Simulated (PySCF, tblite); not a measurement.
Species: C₅H₁₄OSi₃.
SMILES: `C[C@@H]1[SiH2]C[C@H]2[SiH2]O[SiH2][C@@H]12`

Jobs on this species (23 atoms, 94 electrons) with PySCF (density fitting) and tblite. Hardware of each: one thread of an Intel Xeon at 2.50 GHz, on a shared host. Other jobs ran on the host; a repeat could differ by tens of per cent or more.

| level and settings | work | basis functions | SCF cycles | wall time |
| --- | --- | --- | --- | --- |
| GFN2-xTB | Hessian by finite differences | – | – | – |
| GFN2-xTB | L-BFGS relaxation | – | – | – |
| PBE0/pcSseg-1 | shieldings, ring-centre shieldings, charges and field gradients | 244 | 14 | 3.4 min |

Problem. Fill in the missing figures.

Solution. 

---

C7H7BS.
SMILES: `C#CCBc1cccs1`

Jobs on this species (16 atoms, 70 electrons) with PySCF (density fitting) and tblite. Hardware of each: one thread, Arm Neoverse N1 (aarch64), on a shared host. The host was shared with other jobs, so the times are rough.

```
level and settings                                                             work  basis functions  SCF cycles  wall time
          GFN2-xTB                                    Hessian by finite differences                –           –          –
     PBE0/pcSseg-1  shieldings, ring-centre shieldings, charges and field gradients              195           ?          ?
          GFN2-xTB                                                L-BFGS relaxation                –           –          –
```

Q: Fill in the missing figures.

A: 
- PBE0/pcSseg-1; shieldings, ring-centre shieldings, charges and field gradients: 61 s, 15 SCF cycles

---

Species: C5H11AsO.
SMILES with atom numbers: `[CH3:1][C@@:2]1([OH:3])[CH2:4][CH2:5][AsH:6][CH2:7]1` (hydrogens: H8, H9, H10 on C1; H11 on O3; H12, H13 on C4; H14, H15 on C5; H16 on As6; H17, H18 on C7)

Jobs on this species (18 atoms, 82 electrons) with PySCF (density fitting) and tblite. Hardware of each: AMD EPYC, one thread, shared host. The host was shared with other jobs, so the times are rough.

```tsv
level and settings	work	basis functions	SCF cycles	wall time
PBE0/pcSseg-1	shieldings, ring-centre shieldings, charges and field gradients	198	?	?
GFN2-xTB	Hessian by finite differences	–	–	–
GFN2-xTB	L-BFGS relaxation	–	–	–
```

Task: Fill in the missing figures.

Result: 
- PBE0/pcSseg-1; shieldings, ring-centre shieldings, charges and field gradients: 78 s, 12 SCF cycles
